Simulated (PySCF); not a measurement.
Phosphoric acid (H₃O₄P), triplet, geometry from GFN2-xTB (a higher spin typed on purpose: at the molecule's tetrahedral ground-state geometry this is an excited state). The geometry used here is far from tetrahedral, with one P–OH bond stretched and one O–P–O angle nearly linear. Base run: B3LYP/STO-3G in PySCF.

PySCF was given this input:
```python
from pyscf import gto, scf, dft

mol = gto.M(
    atom='''
O     0.77918714    0.89800259    1.38981789
P    -0.01342712   -0.03654108    0.29402552
O     1.07614325   -0.55931002   -0.64721325
O    -0.93075699   -1.31479553   -0.92120897
O    -0.86101349    1.15096454   -0.32530846
H     1.63291358    0.52824969    1.60995054
H    -0.53564913   -2.18592303   -0.95431307
H    -1.40433700    0.80689686   -1.03471785
''',
    basis='sto-3g',
    spin=2,
    verbose=4,
)

mf = dft.UKS(mol)
mf.xc = 'b3lyp'
mf.kernel()
```

The base run was repeated with changes; each row names its change, and settings that it needs were set with it.

| change | ΔE vs base (eV) | <S^2> | SCF cycles | outcome |
|---|---|---|---|---|
| base | 0.00 | 2.009 | 15 | converged |
| charge = 1; multiplicity = 2 | 5.17 | 0.826 | 22 | converged |
| charge = 1; multiplicity = 4 | (withheld) | (withheld) | 25 | converged |
| charge = -1; multiplicity = 2; reference = restricted open-shell | 4.17 | 0.750 | 15 | converged |
| charge = 1; multiplicity = 4; reference = restricted open-shell | - | - | 50 | not converged |
| charge = 0; multiplicity = 7 | - | - | 50 | not converged |
| reference = restricted open-shell | 0.06 | 2.000 | 15 | converged |
| charge = 0; multiplicity = 1 | (withheld) | 0.000 | 16 | converged |
| charge = 2; multiplicity = 3 | 19.99 | 2.161 | 32 | converged |
| charge = -1; multiplicity = 2 | 4.13 | 0.756 | 15 | converged |
| charge = 0; multiplicity = 5 | 9.45 | 6.006 | 26 | converged |

What belongs in the gaps?


- charge = 1; multiplicity = 4, ΔE vs base (eV): 6.75
- charge = 1; multiplicity = 4, <S^2>: 3.762
- charge = 0; multiplicity = 1, ΔE vs base (eV): 0.72

Open shells are given as the SCF converged; they aren't shown to be the lowest states, and a large step between rows can be another state.

All states are at the same geometry, so the differences are vertical. The closed-shell singlet lies above the triplet at this distorted geometry and level; the ground state of phosphoric acid is a singlet. Another spin state of an ion may lie lower. Anions depend strongly on diffuse functions, and one that lies above the neutral species isn't bound at this level. A row whose <S^2> is well above S(S+1) is a mixture of spin states.
